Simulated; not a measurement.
Reactions of `C=C[SiH2]BN`.

Isolated molecules relaxed with PBE0-D4/def2-TZVP; ΔE leaves out vibrations. CCSD(T)/CBS is the MP2 limit (def2-TZVPP, def2-QZVPP) plus CCSD(T) − MP2 in def2-TZVPP, frozen cores. This one scheme is used for every species. Functionals use def2-TZVPP. B3LYP here is the variant with VWN-RPA as its local correlation; programs differ in this. def2 core potentials past Kr. For Ge, Se, Sn outer-core shells are correlated without core-valence functions, which leaves a few kJ/mol of doubt a bond. Scalar relativity is left out up to krypton. One conformer a species, not always the lowest.

```
                                                                   reaction  PBE-D4 (kJ/mol)  MP2/CBS(def2) (kJ/mol)  B3LYP-D4 (kJ/mol)  ωB97X-V (kJ/mol)  CCSD(T)/CBS(def2) (kJ/mol)
                                  `C=C[SiH2]BN` + H₂O → `NBO` + `C=C[SiH3]`             -123                    -135               -138              -137                        -131
  `C=C[SiH2]BN` + `O[SiH2][Se][SiH3]` → `NB[Se][SiH3]` + `C=C[SiH2][SiH2]O`                0                       6                  1                 3                           5
`C=C[SiH2]BN` + `C=[C]([SiH3])[GeH3]` → `C=C([SiH3])BN` + `C=C[SiH2][GeH3]`              -67                     -62                -67               -62                         -61
                    `C=C[SiH2]BN` + `[SiH3]Cl` → `NB[SiH2]Cl` + `C=C[SiH3]`               -5                      -4                 -6                -6                          -5
                  `C=C[SiH2]BN` + `CCO[SiH3]` → `NB[SiH2][SiH3]` + `C=COCC`               82                     127                109               106                         118
                                  `C=C[SiH2]BN` + H₂S → `NBS` + `C=C[SiH3]`              -80                     -92                -85               -85                         -84
               `C=C[SiH2]BN` + `O[SiH](O)F` → `C=C[SiH2][Si](O)(O)F` + `BN`              -15                      -6                -14               -11                          -7
        `C=C[SiH2]BN` + `Cl[SiH2][SnH3]` → `NB[SiH2]Cl` + `C=C[SiH2][SnH3]`               -9                     -11                -10                -9                         -10
                        `C=C[SiH2]BN` + `CC(C)N` → `CC(C)BN` + `C=C[SiH2]N`             -107                    -131               -120              -117                        -121
```

Largest T1 diagnostic: 0.014, for `NB[SiH2][SiH3]`.

Wall-clock times of runs on species here (3 to 15 atoms): PBE-D4/def2-TZVPP single point (25 runs), 0.2 to 6.5 s each on 2 to 4 threads, plus one NVIDIA H100 GPU for one of the runs; wB97X-V/def2-TZVPP single point (25 runs), 0.45 to 18 s each on 2 to 4 threads, plus one NVIDIA H100 GPU for one of the runs; MP2/def2-QZVPP single point (19 runs), 8 to 51 s each on 2 to 4 threads, plus one NVIDIA H100 GPU for one of the runs; CCSD(T)/def2-TZVPP single point (25 runs), 0.3 s to 14 min each on 2 to 4 threads, plus one NVIDIA H100 GPU for 2 of the runs. They ran on various AMD EPYC, Arm Neoverse and Intel Xeon processors (where recorded). Some hosts and some GPUs were shared, so the times are rough. The program was a development build.
